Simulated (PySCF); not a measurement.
PySCF input (M06-2X/def2-TZVPD):

```python
from pyscf import gto, scf, dft

mol = gto.M(
    atom='''
    Si   -0.61958267    0.64186618    0.77921080
    Br    0.66414141   -0.66287452   -0.32448800
    F    -1.61897689    1.57938686    0.04979212
    ''',
    basis='def2-tzvpd',
    charge=1,
    spin=1,
    verbose=4,
)

mf = dft.UKS(mol, xc='m062x').density_fit(auxbasis='def2-universal-jkfit')
mf.grids.level = 4
mf.conv_tol = 1e-9
mf.max_cycle = 100
mf.max_memory = 1500
mf.kernel()
if not mf.converged:
    mf = mf.newton()
    mf.kernel(mf.make_rdm1())
for _ in range(2):
    mo, _, stable, _ = mf.stability(return_status=True)
    if stable:
        break
    mf.kernel(mf.make_rdm1(mo, mf.mo_occ))
mf.analyze()
```

Output:

```
PySCF version 2.14.0

[INPUT] verbose = 4
[INPUT] num. atoms = 3
[INPUT] num. electrons = 57
[INPUT] charge = 1
[INPUT] spin (= nelec alpha-beta = 2S) = 1
[INPUT] symmetry False subgroup None
[INPUT] Mole.unit = angstrom
[INPUT] Symbol           X                Y                Z      unit          X                Y                Z       unit  Magmom
[INPUT]  1 Si    -0.619582670000   0.641866180000   0.779210800000 AA   -1.170841557827   1.212951288821   1.472495005303 Bohr   0.0
[INPUT]  2 Br     0.664141410000  -0.662874520000  -0.324488000000 AA    1.255045372882  -1.252651297753  -0.613193450708 Bohr   0.0
[INPUT]  3 F     -1.618976890000   1.579386860000   0.049792120000 AA   -3.059422924100   2.984608610137   0.094093469961 Bohr   0.0

nuclear repulsion = 216.003748381009
number of shells = 48
number of NR pGTOs = 236
number of NR cGTOs = 140
basis = def2-tzvpd
ecp = {}

******** <class 'pyscf.df.df_jk.DFUKS'> ********
method = DFUKS
initial guess = minao
damping factor = 0
level_shift factor = 0
DIIS = <class 'pyscf.scf.diis.CDIIS'>
diis_start_cycle = 1
diis_space = 8
diis_damp = 0
SCF conv_tol = 1e-09
SCF conv_tol_grad = None
SCF max_cycles = 100
direct_scf = False
number electrons alpha = 29  beta = 28
XC library pyscf.dft.libxc version 7.1.2
    S. Lehtola, C. Steigemann, M. J. T. Oliveira, and M. A. L. Marques,  SoftwareX 7, 1–5 (2018)
XC functionals = m062x
    Y. Zhao and D. G. Truhlar,  Theor. Chem. Acc. 120, 215 (2008)
    Y. Zhao and D. G. Truhlar,  Theor. Chem. Acc. 120, 215 (2008)
radial grids:
    Treutler-Ahlrichs [JCP 102, 346 (1995); DOI:10.1063/1.469408] (M4) radial grids

becke partition: Becke, JCP 88, 2547 (1988); DOI:10.1063/1.454033
pruning grids: <function nwchem_prune>
grids dens level: 4
symmetrized grids: False
atomic radii adjust function: <function treutler_atomic_radii_adjust>
small_rho_cutoff = 0
Set gradient conv threshold to 3.16228e-05
tot grids = 87944
******** <class 'pyscf.df.df.DF'> ********
auxbasis = def2-universal-jkfit
init E= -2962.77636572443
  alpha nocc = 29  HOMO = -0.241285661445062  LUMO = -0.0796947281017708
  beta  nocc = 28  HOMO = -0.38404600854185  LUMO = -0.241285661445055

WARN: HOMO -0.241285661445062 >= LUMO -0.241285661445055

cycle= 1 E= -2963.15895721559  delta_E= -0.383  |g|= 0.423  |ddm|=  1.3
[...]
  beta  nocc = 28  HOMO = -0.623090144552658  LUMO = -0.393514802676528
  HOMO = -0.592503606896  LUMO = -0.393514802677  gap/eV = 5.41476
Extra cycle  E= -2963.25238736695  delta_E= -4.82e-11  |g|= 7.11e-06  |ddm|= 1.55e-05
converged SCF energy = -2963.25238736695  <S^2> = 0.75499102  2S+1 = 2.0049848
uhf_internal: lowest eigs of H = [0.20437978 0.20810183 0.28829445]
<class 'pyscf.df.df_jk.DFUKS'> wavefunction is stable in the internal stability analysis
**** SCF Summaries ****
Total Energy =                       -2963.252387366953371
Nuclear Repulsion Energy =             216.003748381009473
One-electron Energy =                -4538.289484930521212
Two-electron Energy =                 1359.033349182558595
Two-electron Coulomb Energy =         1481.538562005958056
DFT Exchange-Correlation Energy =     -122.505212823399461
HOMO-LUMO gap [eV] =                     5.414761165285528
**** MO energy ****
                             alpha | beta                alpha | beta
MO #1   energy= -485.649508297648  | -485.648395512939  occ= 1 | 1
MO #2   energy= -67.4073038460869  | -67.4016109647632  occ= 1 | 1
MO #3   energy= -63.6334098482154  | -63.6329023972748  occ= 1 | 1
MO #4   energy= -57.4532713570218  | -57.4511717633024  occ= 1 | 1
MO #5   energy= -57.4506343534421  | -57.4505245721663  occ= 1 | 1
MO #6   energy= -57.4503924203841  | -57.4499373004306  occ= 1 | 1
MO #7   energy= -25.5222157471461  | -25.5199360360902  occ= 1 | 1
MO #8   energy= -9.29969527215148  | -9.2983418563514   occ= 1 | 1
MO #9   energy= -7.12378580492929  | -7.11933385595986  occ= 1 | 1
MO #10  energy= -7.11528489903295  | -7.11518187843999  occ= 1 | 1
MO #11  energy= -7.11430353075137  | -7.11349549973343  occ= 1 | 1
MO #12  energy= -5.93454645408191  | -5.92850732274404  occ= 1 | 1
MO #13  energy= -4.24501037405065  | -4.24155851922615  occ= 1 | 1
MO #14  energy= -4.243925644001    | -4.23838200372316  occ= 1 | 1
MO #15  energy= -4.24046762353398  | -4.23507918429498  occ= 1 | 1
MO #16  energy= -3.15640640442979  | -3.15437982762603  occ= 1 | 1
MO #17  energy= -3.15405650598072  | -3.15251026968745  occ= 1 | 1
MO #18  energy= -3.15302140731926  | -3.15119766736989  occ= 1 | 1
MO #19  energy= -3.14635607885499  | -3.146216898642    occ= 1 | 1
MO #20  energy= -3.14632260542726  | -3.14614803448454  occ= 1 | 1
MO #21  energy= -1.6191874178236   | -1.61115069202876  occ= 1 | 1
MO #22  energy= -1.14347447744088  | -1.12807824175029  occ= 1 | 1
MO #23  energy= -0.90904566283605  | -0.887715145766961 occ= 1 | 1
MO #24  energy= -0.818586677541096 | -0.810472182591285 occ= 1 | 1
MO #25  energy= -0.812288824464752 | -0.808599804811906 occ= 1 | 1
MO #26  energy= -0.770338958212085 | -0.734761291639501 occ= 1 | 1
MO #27  energy= -0.63438031082728  | -0.628725064254376 occ= 1 | 1
MO #28  energy= -0.633199651217539 | -0.623090144552658 occ= 1 | 1
MO #29  energy= -0.592503606896414 | -0.393514802676528 occ= 1 | 0
MO #30  energy= -0.315549758620527 | -0.290163883419808 occ= 0 | 0
MO #31  energy= -0.206990331701859 | -0.205298727876927 occ= 0 | 0
MO #32  energy= -0.180042763847748 | -0.176099192775512 occ= 0 | 0
MO #33  energy= -0.136366707507641 | -0.138198405470215 occ= 0 | 0
MO #34  energy= -0.100627909607683 | -0.109340577144895 occ= 0 | 0
MO #35  energy= -0.0973139709000148 | -0.100203337142508 occ= 0 | 0
MO #36  energy= -0.0928641746794835 | -0.0939477583890673 occ= 0 | 0
MO #37  energy= -0.0849322903909955 | -0.0912094550061797 occ= 0 | 0
MO #38  energy= -0.0773295609633458 | -0.0771250540755402 occ= 0 | 0
MO #39  energy= -0.0711466457540052 | -0.0635608913182973 occ= 0 | 0
MO #40  energy= -0.0532099736496491 | -0.0593074381712297 occ= 0 | 0
MO #41  energy= -0.0418073317685065 | -0.0486728372684192 occ= 0 | 0
MO #42  energy= -0.0208169693015231 | -0.0157807362059748 occ= 0 | 0
MO #43  energy= 0.000319351053858108 | -0.00453554165702066 occ= 0 | 0
MO #44  energy= 0.00487619679839169 | 0.00175440758488646 occ= 0 | 0
MO #45  energy= 0.019591236125449  | 0.0165248013773312 occ= 0 | 0
MO #46  energy= 0.0244748959067953 | 0.0304815498440103 occ= 0 | 0
MO #47  energy= 0.0436187836343424 | 0.0422468610839878 occ= 0 | 0
MO #48  energy= 0.0471272410256946 | 0.050487309599363  occ= 0 | 0
MO #49  energy= 0.0508744122191072 | 0.0513972247464957 occ= 0 | 0
MO #50  energy= 0.0707426640239513 | 0.0686780132480976 occ= 0 | 0
MO #51  energy= 0.102714578297037  | 0.0910230175712016 occ= 0 | 0
MO #52  energy= 0.108993134217085  | 0.102322682496424  occ= 0 | 0
MO #53  energy= 0.117913744252364  | 0.115848824785247  occ= 0 | 0
MO #54  energy= 0.119284123296059  | 0.121784157821844  occ= 0 | 0
MO #55  energy= 0.136396932088845  | 0.136322391603321  occ= 0 | 0
MO #56  energy= 0.156659539533498  | 0.153391560217025  occ= 0 | 0
MO #57  energy= 0.170400684571295  | 0.158132171232849  occ= 0 | 0
MO #58  energy= 0.208223782659612  | 0.203852940410809  occ= 0 | 0
MO #59  energy= 0.253182379833881  | 0.252020686854903  occ= 0 | 0
MO #60  energy= 0.257758423439614  | 0.252822047935236  occ= 0 | 0
MO #61  energy= 0.266157671024005  | 0.268319937078321  occ= 0 | 0
MO #62  energy= 0.286751965295198  | 0.28853722730938   occ= 0 | 0
MO #63  energy= 0.306785122955029  | 0.303637985763505  occ= 0 | 0
MO #64  energy= 0.3274015552693    | 0.330363891046784  occ= 0 | 0
MO #65  energy= 0.331275995117116  | 0.330944247391155  occ= 0 | 0
MO #66  energy= 0.353275025131124  | 0.347910534822841  occ= 0 | 0
MO #67  energy= 0.396225019848086  | 0.384346983947695  occ= 0 | 0
MO #68  energy= 0.405314035497546  | 0.387643984505823  occ= 0 | 0
MO #69  energy= 0.430397280315478  | 0.423676482350646  occ= 0 | 0
MO #70  energy= 0.455697852829329  | 0.439226999858869  occ= 0 | 0
MO #71  energy= 0.476178884948474  | 0.473008102994181  occ= 0 | 0
MO #72  energy= 0.498488036536764  | 0.495968550018145  occ= 0 | 0
MO #73  energy= 0.53545380411967   | 0.52723627978874   occ= 0 | 0
MO #74  energy= 0.659909099266535  | 0.647774038099063  occ= 0 | 0
MO #75  energy= 0.716373910649965  | 0.685523650295578  occ= 0 | 0
MO #76  energy= 0.759661852907245  | 0.722007252348127  occ= 0 | 0
MO #77  energy= 0.762176923929759  | 0.728797563615544  occ= 0 | 0
MO #78  energy= 0.79056219281865   | 0.786151535212095  occ= 0 | 0
MO #79  energy= 0.803085157085735  | 0.794689871826227  occ= 0 | 0
MO #80  energy= 0.836497293467935  | 0.816624593683714  occ= 0 | 0
MO #81  energy= 0.842468263193118  | 0.82857650052169   occ= 0 | 0
MO #82  energy= 0.874092496392296  | 0.869407112154079  occ= 0 | 0
MO #83  energy= 0.888632557457164  | 0.882636617656954  occ= 0 | 0
MO #84  energy= 0.904481098836689  | 0.903760553012984  occ= 0 | 0
MO #85  energy= 0.914490778188727  | 0.90441960350465   occ= 0 | 0
MO #86  energy= 0.952707098666343  | 0.954163390597651  occ= 0 | 0
MO #87  energy= 0.978070381887113  | 0.967932982742031  occ= 0 | 0
MO #88  energy= 0.997256293862879  | 0.986162127608466  occ= 0 | 0
MO #89  energy= 1.06620697608366   | 1.05551475291898   occ= 0 | 0
MO #90  energy= 1.1845773384518    | 1.17604270374935   occ= 0 | 0
MO #91  energy= 1.1976841211666    | 1.19256176775762   occ= 0 | 0
MO #92  energy= 1.23055509286958   | 1.22771723955977   occ= 0 | 0
MO #93  energy= 1.30386189128915   | 1.30406794246741   occ= 0 | 0
MO #94  energy= 1.31129680976366   | 1.31210145076018   occ= 0 | 0
MO #95  energy= 1.3163865228801    | 1.31825505801434   occ= 0 | 0
MO #96  energy= 1.31934936661162   | 1.32195806532277   occ= 0 | 0
MO #97  energy= 1.32475796227565   | 1.3280409432868    occ= 0 | 0
MO #98  energy= 1.36799603084904   | 1.36902203094054   occ= 0 | 0
MO #99  energy= 1.38827032899498   | 1.38108673126459   occ= 0 | 0
MO #100 energy= 1.40988081634257   | 1.41282514897884   occ= 0 | 0
MO #101 energy= 1.46699168720039   | 1.469189524636     occ= 0 | 0
MO #102 energy= 1.51061390150296   | 1.51677326095338   occ= 0 | 0
MO #103 energy= 1.55276398586266   | 1.56432771257996   occ= 0 | 0
MO #104 energy= 1.58916559813002   | 1.60196153964892   occ= 0 | 0
[...]
```
